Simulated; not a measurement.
All-electron atom: Yb I in [Xe] 4f14 6s1 5d1 (not the ground configuration). Method: Dirac Kohn-Sham, PBE, spin-unpolarised, spherical densities, finite nucleus; open shells are shared between the two j in proportion to 2j + 1; Fermi nuclear charge, rms radius 5.3108 fm; computed with a radial shooting solver on a logarithmic mesh with Libxc functionals.

X-ray form factor f0, the Fourier transform of the density (f0(0) = 70):

| sin(theta)/lambda (1/angstrom) | f0 (electrons) |
|---|---|
| 0.05 | 68.710 |
| 0.1 | 65.967 |
| 0.15 | 62.741 |
| 0.2 | 59.288 |
| 0.25 | 55.746 |
| 0.3 | 52.260 |
| 0.4 | 45.871 |
| 0.5 | 40.462 |
| 0.6 | 35.914 |
| 0.8 | 28.719 |
| 1 | 23.503 |
| 1.25 | 19.208 |
| 1.5 | 16.549 |
| 2 | 13.058 |

Time and hardware: the run behind this took 0.28 s of wall time on one thread (processor not recorded).
